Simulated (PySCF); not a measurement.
GaCl₄, SMILES [Cl][Ga-]([Cl])([Cl])[Cl], charge -1. Atoms are numbered in the order given.

```xyz
5

Ga     0.0000     0.0000     0.0000
Cl     1.2785     1.2785    -1.2785
Cl    -1.2785     1.2785     1.2785
Cl    -1.2785    -1.2785    -1.2785
Cl     1.2785    -1.2785     1.2785
```
Charge -1, spin multiplicity 1.

Geometry optimised at PBE0-D3(BJ)/def2-SVPD. The isomer is the one that the SMILES or the coordinates give; other isomers of the formula were not compared.

Method: PBE/def2-SVPD in PySCF.

Mulliken values depend strongly on the basis, most of all with diffuse functions as here. Atomic charges (e):

```json
[
 {"atom": "Ga1", "IAO": "0.59", "Mulliken": "1.73", "meta-Löwdin": "[?]"},
 {"atom": "Cl2", "IAO": "-0.40", "Mulliken": "-0.68", "meta-Löwdin": "[?]"},
 {"atom": "Cl3", "IAO": "-0.40", "Mulliken": "-0.68", "meta-Löwdin": "[?]"},
 {"atom": "Cl4", "IAO": "-0.40", "Mulliken": "-0.68", "meta-Löwdin": "[?]"},
 {"atom": "Cl5", "IAO": "-0.40", "Mulliken": "-0.68", "meta-Löwdin": "[?]"}
]
```

Question: Fill in the missing entries. (The exact figures need the calculation; the answer reports its results.)

Answer: 
- Ga1, meta-Löwdin: 0.55
- Cl2, meta-Löwdin: -0.39
- Cl3, meta-Löwdin: -0.39
- Cl4, meta-Löwdin: -0.39
- Cl5, meta-Löwdin: -0.39
